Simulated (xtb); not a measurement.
Species: C₁₀H₇Cl, SMILES `Clc1ccc2ccccc2c1` (charge 0, multiplicity 1).

### Question
Give a relaxed geometry from GFN2-xTB in xtb.

### Answer
The end point of this relaxation (the molecule is rigid and has a single conformer; the atoms follow the SMILES, hydrogens last).
Bond lengths (Å): Cl1–C2 1.731, C2–C3 1.405, C2–C11 1.367, C3–C4 1.366, C3–H12 1.079, C4–C5 1.411, C4–H13 1.080, C5–C6 1.410, C5–C10 1.420, C6–C7 1.367, C6–H14 1.081, C7–C8 1.404, C7–H15 1.080, C8–C9 1.367, C8–H16 1.080, C9–C10 1.411, C9–H17 1.080, C10–C11 1.410, C11–H18 1.079. Bond angles (°): Cl1–C2–C3 118.6, Cl1–C2–C11 120.0, C3–C2–C11 121.4, C2–C3–C4 119.5, C2–C3–H12 119.3, C4–C3–H12 121.2, C3–C4–C5 121.1, C3–C4–H13 120.1, C5–C4–H13 118.8, C4–C5–C6 122.2, C4–C5–C10 118.9, C6–C5–C10 119.0, C5–C6–C7 120.7, C5–C6–H14 118.7, C7–C6–H14 120.6, C6–C7–C8 120.3, C6–C7–H15 120.3, C8–C7–H15 119.4, C7–C8–C9 120.4, C7–C8–H16 119.3, C9–C8–H16 120.3, C8–C9–C10 120.7, C8–C9–H17 120.6, C10–C9–H17 118.7, C5–C10–C9 119.0, C5–C10–C11 119.2, C9–C10–C11 121.8, C2–C11–C10 119.9, C2–C11–H18 120.7, C10–C11–H18 119.4.
